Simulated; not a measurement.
Reactions of BF2H5Si2 (`B[Si](F)(F)[SiH3]`).

Calculated with an electronic-structure code (gas phase, PBE0-D4/def2-TZVP geometries, no zero-point term in ΔE). CCSD(T)/CBS is the MP2 limit (def2-TZVPP, def2-QZVPP) plus CCSD(T) − MP2 in def2-TZVPP, frozen cores. This one scheme is used for every species. Functionals use def2-TZVPP. Elements past krypton have def2 core potentials. For Ge, Se, Sn outer-core shells are correlated without core-valence functions, which leaves a few kJ/mol of doubt a bond. Scalar relativity is left out up to krypton. Each species was taken in one conformer, which may not be the lowest.

| reaction | PBE-D4 (eV) | PBE0-D4 (eV) |
| --- | --- | --- |
| `B[Si](F)(F)[SiH3]` + `C=NC=N` → `C=N/C=N/[SiH3]` + `B[SiH](F)F` | -0.28 | -0.35 |
| `B[Si](F)(F)[SiH3]` + `[SiH3][NH][AlH][Cl]` → `[SiH3][N]([SiH3])[AlH][Cl]` + `B[SiH](F)F` | -0.41 | -0.51 |
| `B[Si](F)(F)[SiH3]` + `Cl[SiH2][SeH]` → `B[Se][SiH2]Cl` + `F[SiH](F)[SiH3]` | -1.23 | -1.22 |
| `B[Si](F)(F)[SiH3]` + `[CH3][Ge][OH]` → `[CH3][Ge][O][SiH3]` + `B[SiH](F)F` | -0.77 | -0.90 |
| `B[Si](F)(F)[SiH3]` + `C[S][Sn][OH]` → `C[S][Sn][O][SiH3]` + `B[SiH](F)F` | -0.88 | -1.01 |
| `B[Si](F)(F)[SiH3]` + CH₄ → `C[Si](F)(F)[SiH3]` + BH₃ | -0.21 | -0.27 |
| `B[Si](F)(F)[SiH3]` + `C=CN[SiH3]` → `BN([SiH3])C=C` + `F[SiH](F)[SiH3]` | -1.62 | -1.63 |
| `B[Si](F)(F)[SiH3]` + `CB(N)N` → `BNB(C)N` + `F[SiH](F)[SiH3]` | -1.62 | -1.63 |
| `B[Si](F)(F)[SiH3]` + `CBNC` → `BN(C)BC` + `F[SiH](F)[SiH3]` | -1.24 | -1.28 |
| `B[Si](F)(F)[SiH3]` + `BS` → `BSB` + `F[SiH](F)[SiH3]` | -0.92 | -0.95 |

Problem. Give the CCSD(T)/CBS values in the same order. (Best estimate.)

Solution. The program gave: -0.49, -0.68, -1.27, -1.12, -1.22, -0.33, -1.73, -1.69, -1.37, -1.01 eV.

Largest T1 diagnostic: 0.016, for `C[S][Sn][OH]`.

Wall-clock times of runs on species here (4 to 14 atoms): PBE-D4/def2-TZVPP single point (24 runs), 0.3 to 9.5 s each on 2 to 4 threads, plus one NVIDIA H100 GPU for 3 of the runs; PBE0-D4/def2-TZVP vibrational analysis (20 runs), 1.7 s to 7.9 min each on 2 to 4 threads, plus one NVIDIA H100 GPU for 3 of the runs. They ran on various AMD EPYC, Arm Neoverse and Intel Xeon processors (where recorded). Some hosts and some GPUs were shared, so the times are rough. The program was a development build.
